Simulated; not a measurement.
Reactions of CH8B2Si (`BC(B)[SiH3]`).

Computed with an electronic-structure code on PBE0-D4/def2-TZVP structures; ΔE is electronic, products minus reactants. CCSD(T)/CBS adds triple-zeta CCSD(T) − MP2 to the extrapolated MP2 energy (def2 sets, frozen cores). This one scheme is used for every species, atoms too. DFT in def2-TZVPP. Open shells (•) are unrestricted, without spin–orbit coupling. Spin–orbit coupling would lower the free atoms: a little for B, C, Si. For Br, Ge outer-core shells are correlated without core-valence functions, so the limit isn't a true one: a few kJ/mol of doubt a bond, and 10 to 20 or more in all where bonds break to atoms. Scalar relativity is left out up to krypton. One conformer a species, not always the lowest.

```
                                                                     reaction  MP2/CBS(def2) (kcal/mol)  r2SCAN-D4 (kcal/mol)
        `BC(B)[SiH3]` + `FCO[SiH2][SiH3]` → `BC([SiH3])B[SiH3]` + `FCO[SiH3]`                       1.9                   3.0
                                     `BC(B)[SiH3]` + HBr → `BBr` + `BC[SiH3]`                     -12.9                 -12.1
                    `BC(B)[SiH3]` + `CNB[SiH3]` → `[SiH3]BN[SiH3]` + `BC(B)C`                      -5.3                  -3.6
           `BC(B)[SiH3]` + `[GeH3][CH2]CBr` → `BCCBr` + `B[CH]([SiH3])[GeH3]`                       3.5                   4.9
`BC(B)[SiH3]` + `[CH3][GeH]([F])[F]` → `[BH2][GeH]([CH3])[F]` + `BC(F)[SiH3]`                      63.4                  58.4
                                  `BC(B)[SiH3]` + `CBS` → `CBS[SiH3]` + `BCB`                      -4.9                  -4.2
                                 `BC(B)[SiH3]` + CH₃OH → `BC([SiH3])OC` + BH₃                      36.6                  33.4
                                       `BC(B)[SiH3]` → 2 B• + C• + 8 H• + Si•                     982.7                 987.6
```

(1) Give the CCSD(T)/CBS values in the same order. (Estimate.)

Largest T1 diagnostic: 0.014, for B•.

Answers

(1) Computed: 2.3, -12.8, -5.1, 3.2, 58.9, -4.6, 34.6, 977.8 kcal/mol.

Wall times of runs on species here (2 to 15 atoms): PBE0-D4/def2-TZVPP single point (22 runs), 0.45 to 7 s each on 2 to 4 threads; r2SCAN-D4/def2-TZVPP single point (22 runs), 0.9 to 8.5 s each on 2 to 4 threads; PBE0-D4/def2-TZVP vibrational analysis (14 runs), 3.5 s to 3.5 min each on 2 threads; CCSD(T)/def2-TZVPP single point (22 runs), 0.85 s to 15 min each on 2 to 4 threads, plus one NVIDIA H100 GPU for one of the runs. They ran on various AMD EPYC and Arm Neoverse processors (where recorded). Some hosts and some GPUs were shared, so the times are rough. The program was a development build.
